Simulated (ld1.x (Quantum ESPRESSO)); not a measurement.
selenium: PAW pseudisation with BLYP, scalar-relativistic reference atom.

```
Element                 : Se
Generator               : ld1.x (Quantum ESPRESSO) 7.5
Type                    : PAW
Functional              : BLYP
Relativity              : scalar-relativistic
Frozen core             : [Ar]
Valence charge          : 16
Reference configuration : 3d10 4s2 4p4
Partial waves           : 4s (bound): rcut 1.10, rcutus 1.40 bohr; 4s channel at 3.5 Ry: rcut 1.10, rcutus 1.40 bohr; 4p (bound): rcut 1.45, rcutus 1.95 bohr; 4p channel at -0.05 Ry: rcut 1.45, rcutus 1.95 bohr; 3d (bound): rcut 0.90, rcutus 1.15 bohr; 3d channel at -0.85 Ry: rcut 0.90, rcutus 1.15 bohr
Local potential         : all-electron potential smoothed inside 1.70 bohr (lloc = -1)
Core correction         : Bessel-smoothed model core, default radius (core density twice the valence density)
Augmentation charge     : PSQ, radius 1.00 bohr
```

All-electron outer shells of the reference configuration (BLYP, scalar-relativistic, ld1.x):

```tsv
shell	level (eV)	outermost node (bohr)	outermost maximum (bohr)
3s	-213.15	0.24	0.50
3p	-152.73	0.21	0.50
3d	-53.00	–	0.45
4s	-17.19	0.70	1.51
4p	-6.37	0.74	1.80
```

Estimate the cutoffs (Ry, on a coarse ladder) from which the occupation-weighted sum of valence levels, in a spherical-Bessel basis at the reference potential, stays within 10 and 1 mRy of its value at 400 Ry.

110 Ry and 180 Ry.

What does a ghost test show?

No extra level below or beside the all-electron valence levels (s, p, d, f tested).

Is the overlap operator S = 1 + Σ q|β⟩⟨β| positive definite (Bessel basis up to 400 Ry)?

Yes: its lowest eigenvalue is 0.17 (d channel).

Which valence shell sets the plane-wave cutoff?

3d: its level needs 110 Ry to come within 1 mRy, against 21 Ry for 4s.

Its largest configuration-test error is -12 meV (3d10 4s2 4p1). Test run stopped at test 4 of 7 (negative rho).

Timing: the run behind this took 2.1 s of wall time on one thread (processor not recorded).
